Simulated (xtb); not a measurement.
C₄H₂Br₂, SMILES C#C/C(Br)=C\Br. All values are semi-empirical tight-binding results from xtb (GFN2-xTB unless named), good for trends rather than for accurate numbers. Geometry optimised at GFN2-xTB. The structure was generated by enumeration; whether it is a known compound was not checked.

Optimised geometry:

Bond lengths (Å): C1–C2 1.202, C1–H7 1.049, C2–C3 1.402, C3–Br4 1.920, C3–C5 1.334, C5–Br6 1.881, C5–H8 1.077. Angles (°): C2–C1–H7 178.6, C1–C2–C3 178.4, C2–C3–Br4 115.6, C2–C3–C5 126.0, Br4–C3–C5 118.4, C3–C5–Br6 122.1, C3–C5–H8 123.2, Br6–C5–H8 114.7.
Charge 0, spin multiplicity 1.

```json
{
 "point_group_as_xtb_finds_it": "Cs",
 "orbital_gap": "3.21 eV",
 "zero_point_energy": "25.2 kcal/mol",
 "G − E(el) at 298.15 K (modified RRHO)": "4.0 kcal/mol",
 "static polarisability (D4 model)": "83.7 bohr³",
 "solvation energy, GFN2-xTB/ALPB(water)": "-2.1 kcal/mol",
 "solvation energy, GFN2-xTB/ALPB(ether)": "-8.6 kcal/mol"
}
```

Q: Give the atomic charges and the Wiberg bond orders between heavy atoms. (The exact figures need the calculation; the answer reports its results.)

A: charges (e) C1 -0.06, C2 0.00, C3 0.10, Br4 -0.13, C5 0.03, Br6 -0.12, H7 0.10, H8 0.08. Bond orders C1–C2 2.80, C2–C3 1.14, C3–Br4 0.96, C3–C5 1.74, C5–Br6 1.03.
